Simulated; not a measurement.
Isomers of CH9GeNSi, relaxed with PBE0-D4/def2-TZVP; electronic energies, one conformer each and not always the lowest. Functionals use def2-TZVPP; CBS adds triple-zeta CCSD(T) − MP2 to the MP2 limit of def2-TZVPP and def2-QZVPP.

Outer-core shells of Ge are correlated without core-valence functions. Scalar relativity is left out up to krypton. Spin–orbit coupling is left out.

Question: Order them by energy at frozen-core CCSD(T)/CBS, lowest first. (An estimate is asked.)
A. `[SiH3]N[CH2][GeH3]`
B. `C[SiH2][NH][GeH3]`
C. `C[NH][GeH2][SiH3]`
D. `C[N]([SiH3])[GeH3]`
E. `N[CH]([SiH3])[GeH3]`

Answer: B (0.0 kcal/mol), D (20.7 kcal/mol), A (28.1 kcal/mol), C (30.6 kcal/mol), E (39.8 kcal/mol).

Question: How do r2SCAN-D4, PBE0-D4, ωB97M-V, MP2/CBS(def2) place them (kcal/mol, against `C[SiH2][NH][GeH3]`)? (Best estimate.)

Answer: The calculation gave: 
```json
{"isomer": "`[SiH3]N[CH2][GeH3]`", "r2SCAN-D4": "28.3", "PBE0-D4": "27.0", "ωB97M-V": "28.1", "MP2/CBS(def2)": "29.1"}
{"isomer": "`N[CH]([SiH3])[GeH3]`", "r2SCAN-D4": "40.2", "PBE0-D4": "38.2", "ωB97M-V": "39.9", "MP2/CBS(def2)": "41.1"}
{"isomer": "`C[N]([SiH3])[GeH3]`", "r2SCAN-D4": "21.5", "PBE0-D4": "20.7", "ωB97M-V": "21.0", "MP2/CBS(def2)": "21.2"}
{"isomer": "`C[NH][GeH2][SiH3]`", "r2SCAN-D4": "29.6", "PBE0-D4": "27.6", "ωB97M-V": "31.3", "MP2/CBS(def2)": "32.8"}
```

Wall times of runs on species here (13 atoms): PBE0-D4/def2-TZVPP single point (5 runs), 1.4 to 20 s each; CCSD(T)/def2-TZVPP single point (5 runs), 78 s to 8.2 min each. They ran on 4 threads of various AMD EPYC, Arm Neoverse and Intel Xeon processors. The hosts were shared, so the times are rough. The program was a development build.
